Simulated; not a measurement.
Here is a job for the program.
Input:
```yaml
crystal:
  periodic: [false, false, false]
  atoms:
    - {symbol: O, position_ang: [0.00000000, 0.00000000, 0.00000000]}
basis:
  gaussian:
    orbitals: def2-SVPD
total_charge: 1
magnetization: {spin_polarized: true, initial_magnetization: 3}
correlation: {method: mp2}
```

Q: What does this run give for the MP2 correlation energy, number of basis functions?

A: 
```json
{
  "MP2 correlation energy": "-0.0708 Eh",
  "number_of_basis_functions": "23"
}
```
